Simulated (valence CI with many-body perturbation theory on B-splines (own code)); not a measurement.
## Energy levels of Ac38+

Computed by relativistic CI+MBPT: five valence electrons over a frozen Dirac-Fock core [Kr] 4d10, radial functions for each j: 7 s, 7 p, 7 d, 7 f, 4 g, 2 h, with the one-electron correlation potential Σ1 (screened to all orders), the two-electron term Σ2, the three-electron term Σ3, Breit, model QED; selected single and double excitations, second order for the rest, scaled by the run's own slope (own B-spline code, finite nucleus).

No measured spectrum was set against this ion. As an estimate, large intervals hold to a few tenths of a per cent, small ones and those within an open d or f shell to about a per cent. Among the levels kept, up to 950 cm⁻¹ of a level comes from second order outside the variational space, and about a tenth of that is noise between levels of different J, which matters for small intervals. Only levels of the ground parity were solved; by the run's estimate the other parity begins above the list, which can be wrong where configurations are misplaced.

Levels 1 to 45 of 194, with energies above the lowest level, (4f5/2^5) J=5/2. "Leading %" is the weight of the configuration and term that name the level; weights of strongly mixed levels are sums over their largest components and can fall short. In the jj column 3d3/2^4 stands for four electrons in 3d with j = 3/2. Lifetimes count E1, E2, E3, M1 and M2 decay at the calculated energies, and are blank where another channel may lead or the interval is too uncertain; long ones can be off by a factor of two.

```
No.  Configuration  Term     J  E (cm⁻¹)  Leading %              Leading jj  Lifetime  Second component
  1            4f5   4G°   5/2       0.0         36          4f5/2^5 (88 %)                28 % 4f5 6H°
  2            4f5   6H°   7/2     60837         54    4f5/2^4 4f7/2 (90 %)   93.2 μs      31 % 4f5 4G°
  3            4f5   6H°   5/2     72557         31    4f5/2^4 4f7/2 (83 %)    101 μs      17 % 4f5 6F°
  4            4f5   6F°   3/2     78152         41    4f5/2^4 4f7/2 (92 %)    176 μs      33 % 4f5 4F°
  5            4f5   6F°   1/2     87417         54    4f5/2^4 4f7/2 (82 %)   17.4 ms      31 % 4f5 4D°
  6            4f5   6H°   9/2     93663         50    4f5/2^4 4f7/2 (66 %)    549 μs      13 % 4f5 4I°
  7            4f5   2L°  15/2    101270         25    4f5/2^4 4f7/2 (95 %)                21 % 4f5 4M°
  8            4f5   6H°  11/2    107810         29    4f5/2^4 4f7/2 (74 %)   9.16 ms      23 % 4f5 4I°
  9            4f5   6F°   7/2    112390         36    4f5/2^4 4f7/2 (59 %)    260 μs      19 % 4f5 4F°
 10            4f5   4I°  13/2    113790         24    4f5/2^4 4f7/2 (79 %)   32.3 ms      17 % 4f5 4L°
 11            4f5   6F°   9/2    131900         24    4f5/2^4 4f7/2 (63 %)    661 μs      17 % 4f5 4G°
 12            4f5   6F°   5/2    146280         37  4f5/2^3 4f7/2^2 (51 %)   83.8 μs      17 % 4f5 4P°
 13            4f5   4G°  11/2    151520         29    4f5/2^4 4f7/2 (54 %)    632 μs      18 % 4f5 6F°
 14            4f5   4I°   9/2    158880         34  4f5/2^3 4f7/2^2 (78 %)   41.6 μs      17 % 4f5 2H°
 15            4f5   6H°   5/2    159720         22  4f5/2^3 4f7/2^2 (74 %)   36.0 μs      19 % 4f5 2F°
 16            4f5   4M°  15/2    163880         33  4f5/2^3 4f7/2^2 (91 %)    105 μs      28 % 4f5 4I°
 17            4f5   4F°   3/2    165140         46  4f5/2^3 4f7/2^2 (83 %)   55.5 μs      32 % 4f5 6F°
 18            4f5   4K°  11/2    167200         36  4f5/2^3 4f7/2^2 (69 %)   82.1 μs      28 % 4f5 6H°
 19            4f5   6H°  13/2    169560         39  4f5/2^3 4f7/2^2 (74 %)    112 μs      36 % 4f5 4L°
 20            4f5   6P°   3/2    171070         31    4f5/2^4 4f7/2 (62 %)    233 μs      28 % 4f5 4P°
 21            4f5   2P°   1/2    175900         60  4f5/2^3 4f7/2^2 (80 %)   50.0 μs      32 % 4f5 6F°
 22            4f5   4M°  17/2    180530         56  4f5/2^3 4f7/2^2 (98 %)    113 μs      19 % 4f5 4L°
 23            4f5   4H°   7/2    181080         35  4f5/2^3 4f7/2^2 (71 %)   62.5 μs      23 % 4f5 6F°
 24            4f5   4G°   7/2    187800         38  4f5/2^3 4f7/2^2 (74 %)   58.3 μs      18 % 4f5 2G°
 25            4f5   6F°   9/2    197030         28  4f5/2^3 4f7/2^2 (56 %)   84.5 μs      27 % 4f5 4I°
 26            4f5   4L°  15/2    199010         52  4f5/2^3 4f7/2^2 (92 %)    169 μs      23 % 4f5 4K°
 27            4f5   4H°   9/2    199430         31  4f5/2^3 4f7/2^2 (88 %)    145 μs      31 % 4f5 4G°
 28            4f5   4M°  19/2    201680         39  4f5/2^3 4f7/2^2 (89 %)   5.56 ms      30 % 4f5 2N°
 29            4f5   2D°   5/2    203270         25  4f5/2^3 4f7/2^2 (51 %)   60.5 μs      20 % 4f5 2F°
 30            4f5   4H°  11/2    205720         26  4f5/2^3 4f7/2^2 (82 %)    183 μs      22 % 4f5 4I°
 31            4f5   2N°  21/2    205990         46  4f5/2^3 4f7/2^2 (94 %)    1.13 s      29 % 4f5 4M°
 32            4f5   4K°  13/2    209320         55  4f5/2^3 4f7/2^2 (90 %)    201 μs      28 % 4f5 2K°
 33            4f5   2M°  17/2    209370         46  4f5/2^3 4f7/2^2 (95 %)   26.8 ms      28 % 4f5 2L°
 34            4f5   4P°   3/2    210510         32  4f5/2^3 4f7/2^2 (68 %)    113 μs      18 % 4f5 2D°
 35            4f5   4I°  13/2    213240         33  4f5/2^3 4f7/2^2 (92 %)    130 μs      26 % 4f5 2K°
 36            4f5   4F°   5/2    215220         42  4f5/2^3 4f7/2^2 (79 %)    105 μs      33 % 4f5 4G°
 37            4f5   4D°   7/2    215420         30  4f5/2^3 4f7/2^2 (62 %)    145 μs      30 % 4f5 6P°
 38            4f5   4F°   9/2    221720         26  4f5/2^3 4f7/2^2 (82 %)   75.5 μs      19 % 4f5 2G°
 39            4f5   2I°  11/2    223440         27  4f5/2^3 4f7/2^2 (48 %)    104 μs      22 % 4f5 4K°
 40            4f5   2K°  15/2    229420         33  4f5/2^3 4f7/2^2 (72 %)    115 μs      22 % 4f5 4I°
 41            4f5   4G°   5/2    230720         34  4f5/2^3 4f7/2^2 (82 %)   46.9 μs      31 % 4f5 6P°
 42            4f5   4G°   7/2    235800         33  4f5/2^3 4f7/2^2 (71 %)   64.1 μs      18 % 4f5 4H°
 43            4f5   2H°  11/2    238700         47  4f5/2^3 4f7/2^2 (76 %)   79.1 μs      18 % 4f5 4I°
 44            4f5   2D°   3/2    240440         23  4f5/2^3 4f7/2^2 (88 %)    117 μs      20 % 4f5 6P°
 45            4f5   4F°   7/2    242460         19  4f5/2^3 4f7/2^2 (71 %)    459 μs      19 % 4f5 4D°
```

Where two levels of one J and parity lie close, their mixing, g and order are uncertain.

The ionisation energy to 4f4 5I_4 of the next ion comes out as 1670.3 eV (NIST: 1680 ± 80 eV (theoretical)). All 194 levels together are meant to be complete up to 602600 cm⁻¹.

The calculation behind this needed 5.4 min (wall time) on one thread of Intel Xeon at 2.3 GHz. The host was shared with other jobs, which can slow a run.
